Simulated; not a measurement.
The numbers below are computed, except where a source is named.
Isoelectronic series with 5 electrons, all held in the configuration [He] 2s2 2p1, which need not be the ground one along the series. Code: a radial shooting solver on a logarithmic mesh with Libxc functionals. Model: Dirac Kohn-Sham, BLYP, spin-unpolarised, spherical densities, point nucleus; open shells fill j = l - 1/2 first. Total energies (hartree) and orbital eigenvalues (eV):

ion,E (hartree),2p1/2,2s1/2,1s1/2
Ta68+,-7787.7656,-18095.46,-18347.45,-75188.15
Os71+,-8518.0931,-19874.37,-20143.97,-82250.37
Au74+,-9292.3519,-21767.13,-22055.60,-89730.30
Pb77+,-10113.1065,-23780.89,-24089.69,-97650.94
At80+,-10983.2884,-25923.87,-26254.64,-106038.5
Ra83+,-11906.2685,-28205.50,-28560.16,-114923.3
Pa86+,-12885.9515,-30636.71,-31017.47,-124340.0
Pu89+,-13926.8964,-33230.27,-33639.73,-134329.3
Bk92+,-15034.4777,-36001.26,-36442.47,-144939.1
Fm95+,-16215.0994,-38967.61,-39444.23,-156226.1
Lr98+,-17476.4904,-42151.00,-42667.42,-168258.9
Sg101+,-18828.1187,-45577.93,-46139.53,-181121.0
Mt104+,-20281.7902,-49281.47,-49894.93,-194916.5
Cn107+,-21852.5455,-53303.65,-53977.44,-209777.5
Mc110+,-23560.0552,-57699.38,-58444.48,-225876.4
Og113+,-25430.9093,-62542.69,-63373.77,-243445.3

Cost: 16 timed runs behind this took 0.04 s of wall time each, on one thread (processor not recorded).
